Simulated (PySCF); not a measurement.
Species: C₆H₈FNSi.
Bonds: C1–C2 (double), C2–Si3, Si3–N4, N4–C5 (aromatic), C5–C6 (aromatic), C6–C7 (aromatic), C7–F8, C7–C9 (aromatic), N4–C9 (aromatic). Hydrogens: H10, H11 on C1; H12 on C2; H13, H14 on Si3; H15 on C5; H16 on C6; H17 on C9.

Torsions of this conformer, `[CH2:1]=[CH:2][SiH2:3][n:4]1[cH:5][cH:6][c:7]([F:8])[cH:9]1`: C1–C2–Si3–N4 -4°, C2–Si3–N4–C5 102°.

The closed-shell ground state was solved at several levels (PySCF, density fitting, gas phase, non-relativistic). The structure is a single PBE0-D3(BJ)/def2-SVP conformer in the gas phase; no vibrational or solvent corrections.

| level | basis functions | HOMO (eV) | LUMO (eV) | gap (eV) | dipole (D) |
| --- | --- | --- | --- | --- | --- |
| CAM-B3LYP/pcSseg-1 | 200 | -7.58 | 0.47 | 8.05 | 2.99 |
| PBE0/pcSseg-1 | 200 | -6.32 | -0.73 | 5.59 | 2.93 |

Problem. Estimate the row for CAM-B3LYP/def2-SVPD, a basis of 251 functions; the other rows only guide the guess.

Solution. HOMO -7.63 eV, LUMO 0.34 eV, gap 7.97 eV, dipole 3.07 D.

Problem. Over all these levels, which gives the widest orbital gap and which the narrowest?

Solution. CAM-B3LYP/pcSseg-1 (range-separated hybrid) has the widest, 8.05 eV, and PBE0/pcSseg-1 (global hybrid, 25 % exact exchange) the narrowest, 5.59 eV. The two share the basis. From the narrowest to the widest the HOMO moves by -1.26 eV and the LUMO by +1.20 eV.

Problem. How far do the dipole and the HOMO energy spread over the levels?

Solution. The dipole runs from 2.93 to 3.07 D (mean 2.99 D) and the HOMO from -7.63 to -6.32 eV.

Wall-clock times with 17 atoms in the input: PBE0/pcSseg-1 NMR shielding, 33 s; CAM-B3LYP/pcSseg-1 NMR shielding, 42 s; TDDFT CAM-B3LYP/def2-SVPD, 3.9 min. They ran on one thread of Arm Neoverse V2. This isn't a like-for-like benchmark. The hosts were shared with other jobs, which can slow a run.
